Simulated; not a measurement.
`C[SiH](F)[SiH2]N` + H₂ → `N[SiH3]` + `C[SiH2]F` at 700 K and 1 bar (hydrogenolysis of the Si–Si bond).

Program: an electronic-structure code. Geometries: PBE0-D4/def2-TZVP. ΔE: electronic, gas phase. CCSD(T)/CBS adds triple-zeta CCSD(T) − MP2 to the extrapolated MP2 energy (def2 sets, frozen cores). This one scheme is used for every species. One conformer a species, not always the lowest.

| species | CCSD(T)/CBS energy (Eh) | H − E (kJ/mol) | S (J/(mol·K)) |
| --- | --- | --- | --- |
| `C[SiH](F)[SiH2]N` | -775.61955 | 339.3 | 535.6 |
| H₂ | -1.17544 | 46.8 | 155.3 |
| `N[SiH3]` | -346.80422 | 180.7 | 336.4 |
| `C[SiH2]F` | -430.00374 | 203.1 | 369.0 |

H − E and S are ideal-gas, rigid-rotor, harmonic terms from PBE0-D4/def2-TZVP, for one conformer and one mirror image of each species. The MP2-based limit puts H₂ 0.8 mEh under its directly extrapolated value; such offsets cancel only in part. 1 Eh = 2625.50 kJ/mol, R = 8.31446 J/(mol·K).

Problem. By hand: ΔE, ΔH, ΔS and ΔG.

Solution. ΔE = (-346.80422) + (-430.00374) − (-775.61955) − (-1.17544) = -0.01297 Eh = -34.1 kJ/mol. Δ(H − E) = 180.7 + 203.1 − 339.3 − 46.8 = -2.3, so ΔH = -36.4 kJ/mol. ΔS = 336.4 + 369.0 − 535.6 − 155.3 = 14.5 J/(mol·K). ΔG = -36.4 − 700 × (14.5)/1000 = -46.5 kJ/mol.

Problem. By hand: the equilibrium constant, and the temperature at which ΔG would vanish if ΔH and ΔS stayed fixed.

Solution. log₁₀ K = −ΔG/(RT ln 10) = 3.5. ΔH and −TΔS have one sign here, so there is no such temperature.

The number of gas molecules stays the same, so ΔS is small and ΔH decides. A doubt of 5 kJ/mol in ΔE shifts log₁₀ K by 0.4 here. Other conformers and mirror images would add mixing entropy, several J/(mol·K) or more a flexible species. Modes under 60 cm⁻¹, often nearly free rotors, make the harmonic entropy too high. These are equilibria of isolated gas molecules and say nothing of rates. Largest T1 diagnostic: 0.011 (customary marks: 0.02 for closed shells, 0.045 for open ones).

Wall-clock times of runs on species here (2 to 13 atoms): PBE0-D4/def2-TZVP relaxation (4 runs), 0.15 to 53 s each; PBE0-D4/def2-TZVP vibrational analysis (4 runs), 0.15 s to 3.1 min each. They ran on 2 to 4 threads of various AMD EPYC and Arm Neoverse processors (where recorded). Some hosts were shared, and the program was a development build.
